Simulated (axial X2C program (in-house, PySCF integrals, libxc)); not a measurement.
## Th: configurations by level of theory

Computed with an in-house all-electron X2C program for linear molecules (integrals from PySCF), basis dyall-cv3z (cores contracted in-house), spin-free (one-electron X2C) and two-component (2c, atomic mean-field Coulomb and Gaunt terms). Energies in eV from the lowest row of each column (rows without correlated energies are left out; n/a marks j-coupled starts, which PBE0 does not hold); electrons by l are Mulliken totals of the Hartree–Fock solution, and PBE0 can relax to another configuration under the same block occupation. Coupled cluster uses truncated natural virtuals with an MP2 remainder. Frozen shells in the correlated columns: 5 s, 4 p, 3 d, 1 f.

Spin-free determinants:

| electrons by l | M_S, M_L | HF | MP2 | CCSD(T) | PBE0 |
| --- | --- | --- | --- | --- | --- |
| s14 p30 d32 f14 | 1, 2 | 0.01 | 0.00 | 0.00 | 0.09 |
| s13.9 p30 d32.1 f14 | 1, 3 | 0.02 | 0.00 | 0.00 | 0.16 |
| s13.9 p30 d32.1 f14 | 1, 0 | 0.02 | 0.11 | 0.06 | 0.00 |
| s13.9 p30 d32.1 f14 | 1, 1 | 0.33 | 0.22 | 0.12 | 0.24 |
| s13.9 p30 d32.1 f14 | 1, 1 | 0.40 | 0.17 | 0.13 | 0.28 |
| s13.5 p30 d32.5 f14 | 1, 0 | 0.00 | 0.26 | 0.21 | 0.02 |
| s13.7 p30 d32.3 f14 | 0, 1 | 0.33 | 0.34 | 0.24 | 0.32 |
| s13.7 p30 d32.3 f14 | 0, 3 | 0.33 | 0.37 | 0.28 | 0.32 |

Two-component determinants:

```
     electrons by l  2M_J    HF   MP2  CCSD(T)  PBE0
s13.9 p30 d32.1 f14     4  0.03  0.00     0.00  0.00
    s14 p30 d32 f14     2  0.07  0.08     0.03   n/a
s13.6 p30 d32.4 f14     2  0.00  0.26     0.09  0.26
    s14 p30 d32 f14     0  0.84  0.30     0.19  0.48
    s14 p30 d32 f14     0  0.88  0.32     0.20  0.51
s13.9 p30 d32.1 f14     6  0.34  0.51     0.45  0.42
s13.5 p30 d32.5 f14     2  0.14  0.51     0.51  0.17
s13.7 p30 d32.3 f14     6  0.53  0.69     0.61  0.43
```

Tabulated ground level (NIST Atomic Spectra Database): J = 2; in such heavy atoms levels mix terms and configurations.

Single determinants need not be terms or J levels, so several rows can belong to one term; PBE0 has no current term and treats spin collinearly, and Hartree–Fock breaks spherical symmetry, which spreads rows that should be degenerate. The search is wide but not exhaustive and can miss a configuration; gaps between s and d configurations can be off by some tenths of an eV with this basis and core.

The run took 8.6 min on 1 thread of Arm Neoverse V2 (shared host).
